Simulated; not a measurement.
Results of a calculation; reference values are marked as such.
Cm1.25+, configuration [Rn] 5f(up 3.5, down 3.5) 7s(up 1, down 0.75) (fractional occupations, a model configuration).

Level of theory: scalar-relativistic Kohn-Sham, PBE, spin-polarised, spherical densities, finite nucleus; Fermi nuclear charge, rms radius 5.8153 fm (a radial shooting solver on a logarithmic mesh with Libxc functionals).

Energy parts (hartree):
part                       energy
total                 -31198.9427
kinetic                37332.5189
electron-nucleus      -79518.9576
Hartree                11496.8749
exchange-correlation    -509.3789

Orbitals (lengths in bohr, moments of r in powers of bohr; r(max) is where P^2 peaks; r(90%) holds 90 % of the orbital's charge):
| orbital | occ. | eigenvalue (hartree) | r(90%) | <r^4> | r(max) | <r> |
|---|---|---|---|---|---|---|
| 1s up | 1 | -4730.083 | 0.0238 | 1.558e-07 | 0.007511 | 0.01280 |
| 1s down | 1 | -4730.083 | 0.0238 | 1.558e-07 | 0.007511 | 0.01280 |
| 2s up | 1 | -899.6043 | 0.0841 | 0.00002087 | 0.04519 | 0.05371 |
| 2s down | 1 | -899.6042 | 0.0841 | 0.00002087 | 0.04519 | 0.05371 |
| 2p up | 3 | -736.2979 | 0.0830 | 0.00001985 | 0.03909 | 0.05065 |
| 2p down | 3 | -736.2979 | 0.0830 | 0.00001985 | 0.03909 | 0.05065 |
| 3s up | 1 | -230.6323 | 0.204 | 0.0007340 | 0.1282 | 0.1387 |
| 3s down | 1 | -230.6323 | 0.204 | 0.0007340 | 0.1282 | 0.1387 |
| 3p up | 3 | -185.7380 | 0.215 | 0.0009044 | 0.1321 | 0.1439 |
| 3p down | 3 | -185.7379 | 0.215 | 0.0009044 | 0.1321 | 0.1439 |
| 3d up | 5 | -149.2008 | 0.203 | 0.0007024 | 0.1082 | 0.1312 |
| 3d down | 5 | -149.2008 | 0.203 | 0.0007024 | 0.1082 | 0.1312 |
| 4s up | 1 | -60.58757 | 0.427 | 0.01450 | 0.2849 | 0.2989 |
| 4s down | 1 | -60.58750 | 0.427 | 0.01450 | 0.2849 | 0.2989 |
| 4p up | 3 | -45.94080 | 0.467 | 0.02055 | 0.3065 | 0.3237 |
| 4p down | 3 | -45.94072 | 0.467 | 0.02055 | 0.3065 | 0.3237 |
| 4d up | 5 | -32.04437 | 0.495 | 0.02548 | 0.3092 | 0.3351 |
| 4d down | 5 | -32.04429 | 0.495 | 0.02548 | 0.3092 | 0.3351 |
| 4f up | 7 | -17.64041 | 0.505 | 0.02737 | 0.2663 | 0.3275 |
| 4f down | 7 | -17.64034 | 0.505 | 0.02737 | 0.2663 | 0.3275 |
| 5s up | 1 | -14.07771 | 0.864 | 0.2469 | 0.5853 | 0.6134 |
| 5s down | 1 | -14.07763 | 0.864 | 0.2469 | 0.5853 | 0.6134 |
| 5p up | 3 | -9.45064 | 0.983 | 0.4114 | 0.6523 | 0.6924 |
| 5p down | 3 | -9.45055 | 0.983 | 0.4114 | 0.6523 | 0.6923 |
| 5d up | 5 | -4.80412 | 1.17 | 0.8116 | 0.7312 | 0.8045 |
| 5d down | 5 | -4.80395 | 1.17 | 0.8115 | 0.7312 | 0.8045 |
| 6s up | 1 | -2.41075 | 1.91 | 5.825 | 1.232 | 1.343 |
| 6s down | 1 | -2.41020 | 1.91 | 5.816 | 1.232 | 1.343 |
| 6p up | 3 | -1.30622 | 2.41 | 14.71 | 1.481 | 1.669 |
| 6p down | 3 | -1.30485 | 2.41 | 14.63 | 1.480 | 1.668 |
| 5f up | 3.5 | -0.60472 | 1.95 | 7.065 | 0.9169 | 1.216 |
| 5f down | 3.5 | -0.60404 | 1.94 | 6.987 | 0.9168 | 1.215 |
| 7s up | 1 | -0.44397 | 4.90 | 249.3 | 3.046 | 3.420 |
| 7s down | 0.75 | -0.43740 | 4.91 | 251.1 | 3.042 | 3.423 |

The highest occupied level is 7s down at -11.902 eV. Spin moment in Bohr magnetons: 0.25. The spin density at the nucleus is 70.62 e/bohr^3 (1s 0.22, 2s 0.06, 3s 0.04, 4s -0.02, 5s 0.07, 6s -0.66, 7s 70.91). The density falls to 0.001 e/bohr^3 at r = 4.68 bohr. The electron density at the nucleus is 9.651e+06 e/bohr^3 (large components only).

The run behind this took 0.46 s of wall time on one thread (processor not recorded).
